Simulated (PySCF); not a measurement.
H5AsFIn (SMILES [AsH3].[F][InH2]), singlet, geometry from GFN2-xTB (such geometries of metal compounds can be far from the true shape) (all electrons, no relativity), with bond 2-1 at 2.4 times its length; PySCF with CASSCF(2,4)/STO-3G.

PySCF was given this input:
```python
from pyscf import gto, scf, mcscf
import numpy

mol = gto.M(
    atom='''
In   -0.76178177    0.04788394    0.86790399
H     0.92953425   -1.79252318    4.04934569
H    -2.30979987   -0.12973976    0.22549851
F     0.07630247    1.77692741    0.42818829
As    1.03449202   -0.51149037   -1.31173244
H     2.29956994    0.13207965   -0.86894077
H     0.79195958    0.57664239   -2.29541294
H     1.77768467   -1.31950748   -2.34846951
''',
    basis='sto-3g',
    verbose=4,
)

mf = scf.RHF(mol)
mf.kernel()
mc = mcscf.CASSCF(mf, 4, 2)
mc.kernel()
occ = numpy.linalg.eigvalsh(mc.fcisolver.make_rdm1(mc.ci, mc.ncas, mc.nelecas))[::-1]
ss = mc.fcisolver.spin_square(mc.ci, mc.ncas, mc.nelecas)[0]
print('natural occupations', occ.round(4), ' <S^2>', round(ss, 4))
```

Task: Write the output that PySCF gives for this input, abridged.

Result: 
```
PySCF version 2.14.0

[INPUT] verbose = 4
[INPUT] num. atoms = 8
[INPUT] num. electrons = 96
[INPUT] charge = 0
[INPUT] spin (= nelec alpha-beta = 2S) = 0
[INPUT] symmetry False subgroup None
[INPUT] Mole.unit = angstrom
[INPUT] Symbol           X                Y                Z      unit          X                Y                Z       unit  Magmom
[...]
nuclear repulsion = 560.925948419193
number of shells = 27
number of NR pGTOs = 165
number of NR cGTOs = 55
basis = sto-3g
ecp = {}

******** <class 'pyscf.scf.hf.RHF'> ********
method = RHF
initial guess = minao
damping factor = 0
level_shift factor = 0
DIIS = <class 'pyscf.scf.diis.CDIIS'>
diis_start_cycle = 1
diis_space = 8
diis_damp = 0
SCF conv_tol = 1e-09
SCF conv_tol_grad = None
SCF max_cycles = 50
direct_scf = True
direct_scf_tol = 1e-13
Set gradient conv threshold to 3.16228e-05
Initial guess from minao.
init E= -7973.75977522107
[...]
cycle= 1 E= -7992.1976346356  delta_E= -18.4  |g|= 0.618  |ddm|=  3.1
[...]
cycle= 2 E= -7992.50138898706  delta_E= -0.304  |g|= 0.523  |ddm|= 3.53
[...]
cycle= 3 E= -7992.65843789613  delta_E= -0.157  |g|= 0.178  |ddm|= 1.14
[...]
cycle= 4 E= -7992.5617613899  delta_E= 0.0967  |g|= 0.343  |ddm|= 2.68
[...]
cycle= 5 E= -7992.74625565315  delta_E= -0.184  |g|= 0.126  |ddm|=  1.2
[...]
cycle= 6 E= -7992.75686095614  delta_E= -0.0106  |g|= 0.0797  |ddm|= 0.224
[...]
cycle= 7 E= -7992.76198987466  delta_E= -0.00513  |g|= 0.0391  |ddm|= 0.15
[...]
cycle= 8 E= -7992.76356964639  delta_E= -0.00158  |g|= 0.00738  |ddm|= 0.116
[...]
cycle= 9 E= -7992.76362932987  delta_E= -5.97e-05  |g|= 0.0011  |ddm|= 0.0236
[...]
cycle= 10 E= -7992.76363067874  delta_E= -1.35e-06  |g|= 0.000301  |ddm|= 0.00343
[...]
cycle= 11 E= -7992.76363077628  delta_E= -9.75e-08  |g|= 6.45e-05  |ddm|= 0.000944
[...]
cycle= 12 E= -7992.76363078068  delta_E= -4.4e-09  |g|= 1.65e-05  |ddm|= 0.000188
[...]
cycle= 13 E= -7992.76363078099  delta_E= -3.13e-10  |g|= 1.58e-06  |ddm|= 6.45e-05
[...]
Extra cycle  E= -7992.76363078099  delta_E= 1.82e-12  |g|= 9.97e-07  |ddm|= 5.66e-06
converged SCF energy = -7992.76363078099

******** <class 'pyscf.mcscf.mc1step.CASSCF'> ********
CAS (1e+1e, 4o), ncore = 47, nvir = 4
max_cycle_macro = 50
max_cycle_micro = 4
conv_tol = 1e-07
conv_tol_grad = None
orbital rotation max_stepsize = 0.02
orbital rotation threshold for CI restart = 0.01
augmented hessian ah_max_cycle = 30
augmented hessian ah_conv_tol = 1e-12
augmented hessian ah_linear dependence = 1e-14
augmented hessian ah_level shift = 1e-08
augmented hessian ah_start_tol = 2.5
augmented hessian ah_start_cycle = 3
augmented hessian ah_grad_trust_region = 3
kf_trust_region = 3
kf_interval = 4
ci_response_space = 4
ci_grad_trust_region = 3
with_dep4 0
natorb = False
canonicalization = True
sorting_mo_energy = False
ao2mo_level = 2
internal_rotation = False
******** <class 'pyscf.fci.direct_spin1.FCISolver'> ********
max. cycles = 50
conv_tol = 1e-08
davidson only = False
linear dependence = 1e-12
level shift = 0.001
max iter space = 12
nroots = 1
pspace_size = 400
spin = None
CASCI E = -7992.93209598758  S^2 = 0.0000000
Set conv_tol_grad to 0.000316228
macro iter   1 ( 14 JK    4 micro), CASSCF E = -7992.93544074707  dE = -3.34475949e-03  S^2 = 0.0000000
               |grad[o]|=0.0444  |grad[c]|=0.00306  |ddm|=0.00922  |maxRot[o]|=0.0437
macro iter   2 ( 14 JK    3 micro), CASSCF E = -7992.93544201825  dE = -1.27118255e-06  S^2 = 0.0000000
               |grad[o]|=0.00079  |grad[c]|=3.07e-05  |ddm|=0.000179  |maxRot[o]|=0.199
macro iter   3 (  6 JK    1 micro), CASSCF E = -7992.93544204451  dE = -2.62625690e-08  S^2 = 0.0000000
               |grad[o]|=8.01e-05  |grad[c]|=3.45e-05  |ddm|=1.28e-05  |maxRot[o]|=0.0799
macro iter   4 (  6 JK    1 micro), CASSCF E = -7992.93544205217  dE = -7.65430741e-09  S^2 = 0.0000000
               |grad[o]|=6.88e-05  |grad[c]|=1.28e-05  |ddm|=4.27e-06  |maxRot[o]|=0.024
macro iter   5 (  7 JK    1 micro), CASSCF E = -7992.93544205480  dE = -2.63207767e-09  S^2 = 0.0000000
               |grad[o]|=6.64e-05  |grad[c]|=5.38e-06  |ddm|=2.4e-06  |maxRot[o]|=0.00816
1-step CASSCF converged in   5 macro ( 47 JK  10 micro) steps
CASSCF canonicalization
Density matrix diagonal elements [1.10970242e+00 8.88875637e-01 1.41328615e-03 8.65574495e-06]
CASSCF energy = -7992.93544205480
CASCI E = -7992.93544205480  E(CI) = -0.773507861133112  S^2 = 0.0000000
natural occupations [1.1141 0.8859 0.     0.    ]  <S^2> 0.0
```
